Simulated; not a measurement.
A nudged elastic band was laid between two geometries of C3H4SSi (9 atoms, charge 0, multiplicity 1).

Level of theory: UKS PBE-D4/6-31G*.

- movable images: 7
- climbing image: yes
- spring: 5.0 eV/Å²
- optimiser: quadratic models (default)
- start path: through a guess of the saddle point
- force threshold: 0.03 eV/Å
- iteration limit: 60
- end points: relaxed

Initial state:

```xyz
9
Properties=species:S:1:pos:R:3
Si -0.845 -0.902 -1.606
C -0.095 -0.135 -0.124
C 0.426 0.410 0.856
C 1.008 1.009 1.989
S 1.874 2.416 1.964
H -1.788 0.076 -2.236
H 0.243 -1.249 -2.576
H -1.590 -2.143 -1.225
H 0.855 0.472 2.941
```

Final state:

```xyz
9
Properties=species:S:1:pos:R:3
Si -0.633 -0.669 -1.264
C 0.099 0.051 0.298
C 0.304 0.022 1.637
C 0.887 1.103 0.931
S 1.760 2.477 0.827
H -1.558 0.355 -1.841
H 0.494 -0.934 -2.212
H -1.374 -1.934 -0.960
H 0.110 -0.517 2.568
```

What changes between the two ends?

Bonds broken: C4–H9. Bonds formed: C2–C4, C3–H9.

Give the energies along the band, and the barrier.

It converged. The highest image is number 3 of 0 to 8, 259.2 kJ/mol above the first end and 245.9 kJ/mol above the last; the last end lies 13.3 kJ/mol above the first. Neighbouring images differ by up to 2.4 eV, so the band resolves the path poorly. A vibrational analysis at the climbing image gives one clearly imaginary mode, 995i cm⁻¹: a first-order saddle point.

| image | path coordinate (Å) | energy (kJ/mol) | C4–H9 (Å) | C2–C4 (Å) | C3–H9 (Å) |
| --- | --- | --- | --- | --- | --- |
| 0 | 0.00 | 0.0 | 1.10 | 2.64 | 2.13 |
| 1 | 0.84 | 0.1 | 1.10 | 2.64 | 2.13 |
| 2 | 1.68 | 29.4 | 1.10 | 2.60 | 1.94 |
| 3 | 2.53 | 259.2 | 1.48 | 2.64 | 1.25 |
| 4 | 3.35 | 207.2 | 2.03 | 2.49 | 1.11 |
| 5 | 4.18 | 87.9 | 2.28 | 1.71 | 1.08 |
| 6 | 5.00 | 15.5 | 2.43 | 1.46 | 1.09 |
| 7 | 5.83 | 14.2 | 2.43 | 1.46 | 1.09 |
| 8 | 6.66 | 13.3 | 2.43 | 1.46 | 1.09 |

What is the geometry of the highest image?


```xyz
9
Properties=species:S:1:pos:R:3
Si -0.807 -0.873 -1.424
C -0.559 -0.205 0.259
C 0.324 0.464 0.966
C 1.346 1.147 1.494
S 2.502 1.957 2.213
H -2.068 -0.260 -1.961
H 0.286 -0.655 -2.442
H -1.022 -2.353 -1.285
H 0.086 0.732 2.162
```

Run time: 17 min on 2 threads of Arm Neoverse V1 (shared host), peak memory 0.23 GiB.
